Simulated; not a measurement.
The fluorine ion F3+, configuration [He] 2s1 2p3 (not the ground configuration).

All-electron calculation, scalar-relativistic Kohn-Sham, BLYP, spin-polarised, spherical densities, point nucleus; open shells are filled with parallel spins first. Program: a radial shooting solver on a logarithmic mesh with Libxc functionals.

Energy parts (eV):
total: -2591.182
kinetic: 2593.480
electron-nucleus: -5805.213
Hartree: 862.894
exchange-correlation: -242.344

Orbitals (lengths in bohr, moments of r in powers of bohr; <r^-3> diverges for s and p1/2):
orbital,occ.,eigenvalue (eV),<r>,<1/r>,<r^-3>,<r^4>
1s up,1,-740.6286,0.1763,8.634,-,0.004601
1s down,1,-736.3162,0.1756,8.656,-,0.004492
2s up,1,-93.7200,0.8699,1.677,-,1.416
2p up,3,-75.3159,0.8195,1.579,12.13,1.413

The highest occupied level is 2p up at -75.316 eV. Summed over all electrons, <r^2> = 3.466 bohr^2, which gives a Langevin (diamagnetic) susceptibility term of -2.74 x 10^-6 cm^3/mol.

The run behind this took 0.08 s (wall time) on one thread (processor not recorded).
